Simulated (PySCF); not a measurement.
**Unknown compound**

An unknown has the formula CH9FOSi3. Its calculated NMR data are:

1H NMR (600 MHz, computed): δ 6.58 (m, 1H), 5.56 (m, 1H), 5.05 (m, 1H), 3.85 (s, 3H), 3.46 (m, 3H).

13C{1H} NMR (computed): δ 54.6 (CH3).

PySCF 2.14 calculation with coordinates at the GFN2-xTB level and PBE0/pcSseg-1 with gauge-including orbitals; rapidly exchanging positions averaged, relativity neglected, in vacuum, a single conformation.

Chemical shifts δ = σref − σ; 1H (σ = 31.72 ppm), 13C (σ = 186.93 ppm) against TMS, all at this level.

Choose the structure that fits.
A. C[SiH2]O[Si@H](F)[SiH3]
B. CO[SiH2][Si@H](F)[SiH3]
C. FC[SiH2]O[SiH2][SiH3]

Results:

B. 

- Rings plus π bonds: 0.
- Carbon types of the structure: 1 × CH3, leaving 6 H on heteroatoms.
- δC 54.6: methyl carbon bonded to O; the inductive effect lowers its shielding.
- δH 6.58: hydrogen on a silicon bonded to F, 2 Si.
- δH 5.56, 5.05: hydrogen on a silicon bonded to O, Si.
- δH 3.85: hydrogen on a methyl carbon bonded to O; its carbon carries O, an electronegative neighbour.
- δH 3.46: hydrogen on a silicon bonded to Si.

The others: FC[SiH2]O[SiH2][SiH3] would give 4 signals for carbon-bound and other non-exchanging H, not 5; C[SiH2]O[Si@H](F)[SiH3] has carbons computed at 0.2.

Splittings by 19F in the carbon and heteronuclear signals aren't shown, as no couplings were computed. Shifts are as computed. Against solution values, carbons near 30 ppm lie about +3 ppm off and those near 130 ppm about +5 ppm. Of 1211 compounds with measured shifts, 218 miss one by over three times the rms of a fit or turn the order of signals round; such compounds aren't used in these exercises. Multiplicities follow the n + 1 count of equivalent neighbours, as no J values were calculated; m marks all less simple cases, F and P coupling included.

Time and hardware: 3 timed runs behind this (PBE0/pcSseg-1 NMR shielding; inputs of 15 atoms) needed 15 to 38 s of wall time each, on one thread of Arm Neoverse N1 (where recorded). Some hosts were shared, so the times are rough.
